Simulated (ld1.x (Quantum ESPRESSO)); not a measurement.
# LDA (PZ) TM semilocal dataset for Tl (Z = 81), scalar-relativistic all-electron reference.

ld1.x (Quantum ESPRESSO) 7.5 was run on this input:

```
&input
   title='Tl', zed=81., rel=1, dft='PZ', iswitch=3,
   config='[Xe] 4f14 5d10 5f-2 6s1.5 6p0',
   nld=4, rlderiv=2.90, eminld=-4.0, emaxld=5.0, deld=0.02
 /
 &inputp
   pseudotype=1, tm=.true., lloc=2,
   nlcc=.true., new_core_ps=.true.,
   file_pseudopw='Tl.pp', file_wfcaegen='ae.wfc', file_wfcncgen='nc.wfc'
 /
4
6S  1  0   1.50   0.00  2.15  2.15  0.0
6P  2  1   0.00   0.00  2.65  2.65  0.0
5F  4  3  -2.00  -0.10  2.30  2.30  0.0
5D  3  2  10.00   0.00  1.30  1.30  0.0
 &test
   configts(1)='5d10 6s1.5 6p0'
 /
```

Command:

```bash
ld1.x < Tl.in > Tl.out
```

Resulting log (shortened: banner, matrices, multipoles, cross overlaps and the repeated all-electron block are left out):

```
Program LD1 v.7.5
     --------------------------- All-electron run ----------------------------

     Tl
     scalar relativistic calculation

     atomic number is 81.00
     dft =PZ   lsd =0 sic =0 latt =0  beta=0.20 tr2=1.0E-14
     Exchange-correlation= PZ
                           (   1   1   0   0   0   0   0)
     mesh =1281 r(mesh) = 100.03807 a.u. xmin = -7.00 dx = 0.01250
     1 Ry =  13.60569312 eV, c = 137.03599908

     n l     nl                  e(Ry)          e(Ha)          e(eV)
     1 0     1S 1( 2.00)     -6290.2790     -3145.1395    -85583.6060
     2 0     2S 1( 2.00)     -1120.8251      -560.4125    -15249.6021
     2 1     2P 1( 6.00)      -964.3629      -482.1815    -13120.8260
     3 0     3S 1( 2.00)      -268.2101      -134.1051     -3649.1846
     3 1     3P 1( 6.00)      -223.1928      -111.5964     -3036.6931
     4 0     4S 1( 2.00)       -60.5270       -30.2635      -823.5121
     4 1     4P 1( 6.00)       -45.7692       -22.8846      -622.7217
     3 2     3D 1(10.00)      -176.5176       -88.2588     -2401.6439
     5 0     5S 1( 2.00)       -10.5756        -5.2878      -143.8890
     5 1     5P 1( 6.00)        -6.5307        -3.2654       -88.8548
     4 2     4D 1(10.00)       -28.4803       -14.2402      -387.4948
     4 3     4F 1(14.00)        -9.3345        -4.6672      -127.0019
     5 2     5D 1(10.00)        -2.0648        -1.0324       -28.0933
     6 0     6S 1( 1.50)        -1.5568        -0.7784       -21.1812
     6 1     6P 1( 0.00)        -0.9035        -0.4517       -12.2927

     final scf error:  5.6E-15 reached in  29 iterations

     Etot =  -40468.863767 Ry,  -20234.431884 Ha, -550606.941452 eV

     Ekin =   45585.802991 Ry,   22792.901496 Ha,  620226.446264 eV
     Encl = -100886.369419 Ry,  -50443.184709 Ha,-1372628.982605 eV
     Eh   =   15565.807598 Ry,    7782.903799 Ha,  211783.601385 eV
     Exc  =    -734.104937 Ry,    -367.052469 Ha,   -9988.006496 eV

     normalization and overlap integrals

     s(1S/1S) =  1.000000  <r> =   0.0163  <r2> =    0.0004  r(max) =   0.0100
     s(2S/2S) =  1.000000  <r> =   0.0688  <r2> =    0.0056  r(max) =   0.0582
     s(2P/2P) =  1.000000  <r> =   0.0624  <r2> =    0.0048  r(max) =   0.0482
     s(3S/3S) =  1.000000  <r> =   0.1777  <r2> =    0.0361  r(max) =   0.1642
     s(3P/3P) =  1.000000  <r> =   0.1794  <r2> =    0.0373  r(max) =   0.1642
     s(4S/4S) =  1.000000  <r> =   0.3919  <r2> =    0.1733  r(max) =   0.3699
     s(4P/4P) =  1.000000  <r> =   0.4179  <r2> =    0.1984  r(max) =   0.3889
     s(3D/3D) =  1.000000  <r> =   0.1625  <r2> =    0.0309  r(max) =   0.1327
     s(5S/5S) =  1.000000  <r> =   0.8759  <r2> =    0.8604  r(max) =   0.8030
     s(5P/5P) =  1.000000  <r> =   1.0065  <r2> =    1.1446  r(max) =   0.8986
     s(4D/4D) =  1.000000  <r> =   0.4400  <r2> =    0.2236  r(max) =   0.3938
     s(4F/4F) =  1.000000  <r> =   0.4677  <r2> =    0.2629  r(max) =   0.3563
     s(5D/5D) =  1.000000  <r> =   1.3743  <r2> =    2.2080  r(max) =   1.1113
     s(6S/6S) =  1.000000  <r> =   2.3153  <r2> =    6.0318  r(max) =   2.0250
     s(6P/6P) =  1.000000  <r> =   3.0099  <r2> =   10.2407  r(max) =   2.5678

     ------------------------ End of All-electron run ------------------------

     --------------------- Generating NC pseudopotential ---------------------

      Generating local pot.: lloc=2, matching radius rcloc =   1.3000

      Computing core charge for nlcc:

       r > 0.92 : true rho core
      Core charge pseudized with two Bessel functions
      Integrated core pseudo-charge :  20.54

      Wfc   6S  rcut= 2.129  Using Troullier-Martins method

      Wfc   6P  rcut= 2.666  Using Troullier-Martins method

      Wfc   5F  rcut= 2.295  Using Troullier-Martins method

     ------------------- End of pseudopotential generation -------------------

     Computing logarithmic derivative in   2.89163
     Computing logarithmic derivative in   2.89163
     Computing the partial wave expansion
     R is outside the sphere for l=    0 j= 0.00
     R is outside the sphere for l=    1 j= 0.00
       no projector for channel:   2
     R is outside the sphere for l=    3 j= 0.00

     ---------------------- Testing the pseudopotential ----------------------

     Tl
     scalar relativistic calculation

     atomic number is 81.00   valence charge is 13.00
     dft =PZ   lsd =0 sic =0 latt =0  beta=0.20 tr2=1.0E-14
     mesh =1281 r(mesh) = 100.03807 xmin = -7.00 dx = 0.01250

     n l     nl             e AE (Ry)        e PS (Ry)    De AE-PS (Ry)
     3 2     5D   1(10.00)       -2.06482       -2.06482        0.00000
     1 0     6S   1( 1.50)       -1.55679       -1.55679        0.00000
     2 1     6P   1( 0.00)       -0.90350       -0.90350        0.00000

     eps = 7.8E-15  iter =  7

     Etot =  -40468.863767 Ry,  -20234.431884 Ha, -550606.941452 eV
     Etotps =  -153.017385 Ry,     -76.508692 Ha,   -2081.907578 eV

     Ekin =      63.927820 Ry,      31.963910 Ha,     869.782294 eV
     Encl =    -227.716055 Ry,    -113.858027 Ha,   -3098.234759 eV
     Ehrt =      80.025403 Ry,      40.012701 Ha,    1088.801069 eV
     Ecxc =     -70.665860 Ry,     -35.332930 Ha,    -961.458010 eV
     (Ecc =     -52.061166 Ry,     -26.030583 Ha,    -708.328247 eV)
     Epseu=       1.411308 Ry,       0.705654 Ha,      19.201828 eV

     ---------------------- End of pseudopotential test ----------------------
```

Generation and configuration tests took about 1.7 s on one core of a shared server CPU.
